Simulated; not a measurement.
Program: an electronic-structure code. Geometries: PBE0-D4/def2-TZVP. ΔE: electronic, gas phase. CBS: MP2 limit from def2 TZ/QZ plus the TZ coupled-cluster correction, frozen cores. Functionals use def2-TZVPP. B3LYP here is the variant with VWN-RPA as its local correlation; programs differ in this. One conformer a species, not always the lowest.

`COCOC(C)=O` + `O[SiH](F)S[SiH2]Cl` → `CO[SiH](F)S[SiH2]Cl` + `COCOC=O`  (substitution at a C–C bond)

Is it downhill or uphill in electronic energy at CCSD(T)/CBS, and by how much? (Best estimate.)

The program gave: Uphill: ΔE = +88.6 kJ/mol.

What do these levels give: PBE-D4, r2SCAN-D4, B3LYP-D4, ωB97X-V, PBE, r2SCAN, B3LYP, HF/def2-TZVPP, SCS-MP2/def2-TZVPP, CCSD(T)/def2-TZVPP, SCS-MP2/def2-QZVPP, MP2/CBS(def2)? (Best estimate.)

The program gave: PBE-D4 85.0, r2SCAN-D4 89.1, B3LYP-D4 81.7, ωB97X-V 84.9, PBE 83.2, r2SCAN 88.7, B3LYP 78.9, HF/def2-TZVPP 76.8, SCS-MP2/def2-TZVPP 83.7, CCSD(T)/def2-TZVPP 86.3, SCS-MP2/def2-QZVPP 85.0, MP2/CBS(def2) 92.8 kJ/mol.

Largest T1 diagnostic among the species: 0.014.

From PBE to PBE0 (25 % exact exchange), in def2-TZVPP and without D4, ΔE moves by +3.3 kJ/mol. In def2-TZVPP, CCSD(T) changes the Hartree–Fock value by +9.4 kJ/mol (the triples alone add +1.1 kJ/mol) and MP2 changes it by +13.6 kJ/mol.

Wall-clock times of runs on species here (10 to 15 atoms): PBE0-D4/def2-TZVPP single point (4 runs), 3.5 to 8.5 s each on 2 to 4 threads, plus one NVIDIA H100 GPU for 3 of the runs; PBE0-D4/def2-TZVP vibrational analysis, 3.2 min on 4 threads. The processor was AMD EPYC 7R13 (where recorded). Some hosts and some GPUs were shared with other jobs. The program was a development build.
